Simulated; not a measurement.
Program: an electronic-structure code.

input.yaml

```yaml
crystal:
  periodic: [false, false, false]
  atoms:
    - { symbol: W, position_ang: [-0.190129, -0.175745, -0.006244] }
    - { symbol: H, position_ang: [0.216961, -0.363463, 1.635331] }
    - { symbol: H, position_ang: [0.814903, -0.829186, -1.219022] }
    - { symbol: H, position_ang: [0.531286, 1.179827, 0.749363] }
    - { symbol: Cl, position_ang: [-2.324969, -0.915736, -0.520397] }
    - { symbol: H, position_ang: [0.711792, -1.589027, 0.299957] }
    - { symbol: H, position_ang: [0.473499, 1.019766, -1.015491] }
    - { symbol: O, position_ang: [-1.736825, 1.597909, 0.763037] }
    - { symbol: H, position_ang: [-2.635812, 1.285291, 0.997859] }
    - { symbol: H, position_ang: [-1.390607, 2.069064, 1.547408] }
basis:
  gaussian: { orbitals: def2-SVP }
hamiltonian:
  xc: blyp
neb:
  order_check: false
  images: 7
  f_tol: 0.05
  max_iterations: 8
  spring: 20.0
  final_atoms:
    - { symbol: H, position_ang: [-1.48663978, 1.27963312, 3.42129787] }
    - { symbol: H, position_ang: [-1.26924344, 1.23502493, 1.4615897] }
    - { symbol: O, position_ang: [-1.02635892, 1.32461435, 0.51085988] }
    - { symbol: H, position_ang: [-0.30016315, 0.48636555, -2.22499032] }
    - { symbol: H, position_ang: [0.30855971, -1.481608, -0.12490474] }
    - { symbol: Cl, position_ang: [-1.90720923, -1.39834301, -1.36111862] }
    - { symbol: H, position_ang: [1.1725171, 0.84943398, -1.27268311] }
    - { symbol: H, position_ang: [1.31234065, -0.02767843, 0.21110915] }
    - { symbol: H, position_ang: [-2.13635252, 0.93650635, 3.19833405] }
    - { symbol: W, position_ang: [-0.19735143, 0.07475117, -0.58769285] }
  initial_path: idpp
```

Command:

```bash
$ dft run input.yaml --threads 2 --pin off --max-ram 3072MiB --backend cpu --events-out ev --progress --plain --runs-dir out
```

What does the program answer?

The input was rejected before any iteration.

```
Error: 6 input errors — fix all and re-run
  1. invalid value for `neb.final_atoms`: atom 0 is H but atom 0 of crystal.atoms is W — the final endpoint must list the same atoms in the same order
  2. invalid value for `neb.final_atoms`: atom 2 is O but atom 2 of crystal.atoms is H — the final endpoint must list the same atoms in the same order
  3. invalid value for `neb.final_atoms`: atom 4 is H but atom 4 of crystal.atoms is Cl — the final endpoint must list the same atoms in the same order
  4. invalid value for `neb.final_atoms`: atom 5 is Cl but atom 5 of crystal.atoms is H — the final endpoint must list the same atoms in the same order
  5. invalid value for `neb.final_atoms`: atom 7 is H but atom 7 of crystal.atoms is O — the final endpoint must list the same atoms in the same order
  6. invalid value for `neb.final_atoms`: atom 9 is W but atom 9 of crystal.atoms is H — the final endpoint must list the same atoms in the same order
```

Time and hardware: the BLYP/def2-SVP path search behind this (10 atoms in its input) lasted 0.03 s of wall time on 2 threads of Arm Neoverse V1. The host was shared, and the program was a development build.
